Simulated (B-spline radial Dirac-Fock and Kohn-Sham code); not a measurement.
**Auger parameter of lawrencium: the K level and its strongest K-LL line**

Level of theory: relaxed Dirac-Fock hole states (ΔSCF) with Breit and QED corrections and a finite nucleus; a radial B-spline solver. The modified Auger parameter α′ is the binding energy plus the kinetic energy of the Auger electron; it does not depend on the energy zero. For free ions it tends to fall with charge, since less charge screens the final holes.

```tsv
species	configuration	binding 1s (eV)	Auger line	kinetic (eV)	α′ (eV)
Lr	[Rn] 5f14 7s2 7p1	152964.5	L1L2 J=1	93352.0	246316.5
Lr	[Rn] 5f14 6d1 7s2	152961.4	L1L2 J=1	93355.8	246317.2
Lr	[Rn] 5f14 6d2 7p1	152962.0	L1L2 J=1	93356.2	246318.2
Lr	[Rn] 5f13 7s2 7p2	152974.6	L1L2 J=1	93339.9	246314.5
Lr	[Rn] 5f12 6d2 7s2 7p1	152977.9	L1L2 J=1	93335.9	246313.8
Lr	[Rn] 5f14 7s1 7p2	152966.2	L1L2 J=1	93350.3	246316.5
Lr⁺	[Rn] 5f14 7s2	152970.7	L1L2 J=1	93344.4	246315.2
Lr⁺	[Rn] 5f13 7s2 7p1	152981.1	L1L2 J=1	93332.2	246313.3
Lr²⁺	[Rn] 5f14 7s1	152979.6	L1L2 J=1	93334.5	246314.2
Lr³⁺	[Rn] 5f14	152989.4	L1L2 J=1	93323.9	246313.4
Lr³⁺	[Rn] 5f13 7p1	153000.3	L1L2 J=1	93311.2	246311.5
Lr³⁺	[Rn] 5f13 7s1	152998.6	L1L2 J=1	93312.8	246311.4
Lr³⁺	[Rn] 5f12 7s2	153008.3	L1L2 J=1	93301.2	246309.5
Lr³⁺ (Watson 1.8 Å)	[Rn] 5f14	152965.5	L1L2 J=1	93347.9	246313.4
Lr⁴⁺	[Rn] 5f13	153009.3	L1L2 J=1	93301.4	246310.8
Lr⁵⁺	[Rn] 5f12	153030.7	L1L2 J=1	93277.5	246308.2
Lr⁶⁺	[Rn] 5f11	153053.4	L1L2 J=1	93252.3	246305.7
Lr⁷⁺	[Rn] 5f10	153077.3	L1L2 J=1	93225.8	246303.1
```

Values without a named source are computed, but for edge energies of neutral atoms, which are taken from tables.

Cost: 5 of the runs behind this took 39 s to 1.8 min of wall time each (median 80 s), on one thread of various AMD EPYC, Arm Neoverse and Intel Xeon processors. The hosts were shared, so the times are rough.
